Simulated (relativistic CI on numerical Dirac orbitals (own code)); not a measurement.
Inner-shell lines of Br6+

These numbers are calculated, not measured: Dirac-Coulomb-Breit CI, orbitals from a KLI potential per configuration, QED by a radiative potential, unscaled Slater integrals (own radial code, finite nucleus).

Configurations in the expansion (outside the closed core 1s2 2p6 3s2 3p6 3d10): 2s2 4s, 2s 4s 4p, 2s 4s 5p, 2s 4p2, 2s 4p 5p, 2s2 4p. Levels of other configurations are missing.

The table holds the strongest lines. The upper levels have an inner-shell vacancy. Auger decay, open to those above the ionisation limit, is not computed, and radiative decays to configurations outside the model are missing too. Absolute energies can be off by a few tenths of a per cent, and with unscaled integrals term splittings come out 10 to 25 % too wide, so close lines can change order. LS names give the leading component, which can be well under half, for lower levels too. Brackets number the levels in order of energy.

| E (eV) | Upper | Lower | A (s⁻¹) | gA (s⁻¹) |
| --- | --- | --- | --- | --- |
| 1801.00 | 2s 4s 4p 2P°_1/2 [7] | 2s2 4s 2S_1/2 [1] | 2.06e+12 | 4.11e+12 |
| 1801.67 | 2s 4s 4p 2P°_3/2 [8] | 2s2 4s 2S_1/2 [1] | 2.11e+12 | 8.42e+12 |
| 1802.51 | 2s 4p2 4P_3/2 [12] | 2s2 4p 2P°_3/2 [3] | 2.05e+11 | 8.21e+11 |
| 1802.88 | 2s 4p2 2P_1/2 [13] | 2s2 4p 2P°_3/2 [3] | 1.17e+12 | 2.34e+12 |
| 1803.47 | 2s 4p2 2P_3/2 [15] | 2s2 4p 2P°_3/2 [3] | 2.56e+12 | 1.02e+13 |
| 1803.79 | 2s 4p2 2P_1/2 [13] | 2s2 4p 2P°_1/2 [2] | 2.57e+12 | 5.14e+12 |
| 1804.37 | 2s 4p2 2P_3/2 [15] | 2s2 4p 2P°_1/2 [2] | 1.12e+12 | 4.49e+12 |
| 1805.14 | 2s 4p2 2D_5/2 [16] | 2s2 4p 2P°_3/2 [3] | 1.28e+12 | 7.71e+12 |
| 1805.18 | 2s 4p2 2D_3/2 [17] | 2s2 4p 2P°_3/2 [3] | 8.54e+11 | 3.41e+12 |
| 1806.09 | 2s 4p2 2D_3/2 [17] | 2s2 4p 2P°_1/2 [2] | 6.02e+11 | 2.41e+12 |
| 1808.26 | 2s 4p2 2S_1/2 [18] | 2s2 4p 2P°_3/2 [3] | 1.08e+12 | 2.16e+12 |
| 1808.26 | 2s 4s 4p 2P°_1/2 [9] | 2s2 4s 2S_1/2 [1] | 4.17e+11 | 8.33e+11 |
| 1808.32 | 2s 4s 4p 2P°_3/2 [10] | 2s2 4s 2S_1/2 [1] | 3.06e+11 | 1.22e+12 |
| 1846.39 | 2s 4s 5p 2P°_3/2 [22] | 2s2 4s 2S_1/2 [1] | 7.57e+11 | 3.03e+12 |
| 1846.43 | 2s 4s 5p 2P°_1/2 [23] | 2s2 4s 2S_1/2 [1] | 8.23e+11 | 1.65e+12 |
| 1847.19 | 2s 4p 5p 2D_5/2 [37] | 2s2 4p 2P°_3/2 [3] | 5.10e+11 | 3.06e+12 |
| 1847.21 | 2s 4p 5p 2D_3/2 [31] | 2s2 4p 2P°_1/2 [2] | 4.87e+11 | 1.95e+12 |
| 1847.51 | 2s 4p 5p 2P_3/2 [39] | 2s2 4p 2P°_3/2 [3] | 2.86e+11 | 1.14e+12 |
| 1847.74 | 2s 4p 5p 2S_1/2 [40] | 2s2 4p 2P°_3/2 [3] | 6.05e+11 | 1.21e+12 |
| 1848.28 | 2s 4p 5p 2D_5/2 [41] | 2s2 4p 2P°_3/2 [3] | 1.82e+11 | 1.09e+12 |

The calculation behind this took 0.3 s on one thread (processor not recorded).
